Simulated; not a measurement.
`FC[C@@H]1O[C@H]1F` + `OBF` → `FBOCF` + `FC1CO1`  (substitution at a C–C bond)

Gas-phase electronic energies from the program, PBE0-D4/def2-TZVP geometries. CBS: MP2 limit from def2 TZ/QZ plus the TZ coupled-cluster correction, frozen cores. This one scheme is used for every species. Each species was taken in one conformer, which may not be the lowest.

`FC[C@@H]1O[C@H]1F`:

Cartesian coordinates in Å:
```
F -1.704 -1.382 -0.087
C -0.563 -0.984 0.577
C 0.308 -0.207 -0.361
O 1.384 0.511 0.268
C 0.380 1.242 -0.335
F 0.740 1.904 -1.451
H -0.849 -0.371 1.437
H -0.042 -1.878 0.934
H 0.583 -0.702 -1.290
H -0.236 1.867 0.308
```

`OBF`:

Cartesian coordinates in Å:
```
O 0.228 0.916 0.343
B 0.136 -0.273 -0.278
F -0.831 -1.129 0.050
H -0.453 1.054 1.010
H 0.920 -0.567 -1.125
```

`FBOCF`:

Cartesian coordinates in Å:
```
F -1.244 2.215 0.161
B -0.847 1.003 -0.170
O 0.304 0.556 0.380
C 0.752 -0.731 0.128
F 0.301 -1.564 1.110
H -1.486 0.352 -0.944
H 0.378 -1.107 -0.829
H 1.843 -0.724 0.163
```

`FC1CO1`:

Z-matrix (Å, degrees):
```
C
C 1 1.449
O 1 1.374 2 61.2
F 1 1.351 2 118.9 3 104.9
H 1 1.087 2 124.3 3 -105.1
H 2 1.086 1 118.0 3 -102.4
H 2 1.086 1 120.8 3 101.9
```

```
            species  CCSD(T)/CBS(def2) energy (Eh)
`FC[C@@H]1O[C@H]1F`                     -391.26093
              `OBF`                     -201.07426
            `FBOCF`                     -339.50375
           `FC1CO1`                     -252.81736
```

Q: Work out ΔE.

A: ΔE = (-339.50375) + (-252.81736) − (-391.26093) − (-201.07426) = 0.01408 Eh = +37.0 kJ/mol.

Largest T1 diagnostic among the species: 0.013.

In def2-TZVPP, CCSD(T) changes the Hartree–Fock value by +8.7 kJ/mol (the triples alone add +0.5 kJ/mol) and MP2 changes it by +11.9 kJ/mol.

Wall times of runs on species here (5 to 10 atoms): PBE0-D4/def2-TZVPP single point (4 runs), 1.6 to 4.8 s each on 2 to 4 threads; PBE0-D4/def2-TZVP relaxation (4 runs), 15 to 43 s each on 2 to 4 threads; PBE0-D4/def2-TZVP vibrational analysis (3 runs), 33 s to 2.9 min each on 2 threads; CCSD(T)/def2-TZVPP single point (4 runs), 9.5 s to 3.8 min each on 2 to 4 threads. They ran on Arm Neoverse N1 or Arm Neoverse V1 (where recorded). Some hosts were shared, and the program was a development build.
